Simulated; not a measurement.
All-electron atom: the polonium ion Po46+ in [Kr] 4d2.

All-electron calculation, scalar-relativistic Kohn-Sham, PBEsol, spin-polarised, spherical densities, finite nucleus; open shells are filled with parallel spins first (spin-orbit coupling, left out, can overturn this in heavy ions); Fermi nuclear charge, rms radius 5.5628 fm. Program: a radial shooting solver on a logarithmic mesh with Libxc functionals.

Energy parts (eV):
part                       energy
total                  -564083.08
kinetic                 646901.03
electron-nucleus      -1319126.05
Hartree                 116444.03
exchange-correlation     -8302.08

Orbitals (lengths in bohr, moments of r in powers of bohr; r(max) is where P^2 peaks):
orbital  occ.  eigenvalue (eV)    r(max)      <r^2>
1s up       1        -95457.12  0.009484  0.0003358
1s down     1        -95457.05  0.009484  0.0003358
2s up       1        -19097.90   0.05526   0.005070
2s down     1        -19095.14   0.05526   0.005070
2p up       3        -16635.05   0.04622   0.004352
2p down     3        -16632.72   0.04622   0.004351
3s up       1        -6285.331    0.1551    0.03185
3s down     1        -6283.735    0.1551    0.03183
3p up       3        -5580.137    0.1554    0.03292
3p down     3        -5578.378    0.1554    0.03289
3d up       5        -4900.897    0.1262    0.02699
3d down     5        -4898.467    0.1263    0.02698
4s up       1        -2894.838    0.3312     0.1277
4s down     1        -2887.567    0.3311     0.1277
4p up       3        -2634.761    0.3439     0.1382
4p down     3        -2627.602    0.3439     0.1383
4d up       2        -2366.259    0.3375     0.1376
4d down     0        -2359.092    0.3375     0.1377

The highest occupied level is 4d up at -2366.3 eV. Spin moment in Bohr magnetons: 2.

The calculation behind this needed 0.19 s of wall time on one thread (processor not recorded).
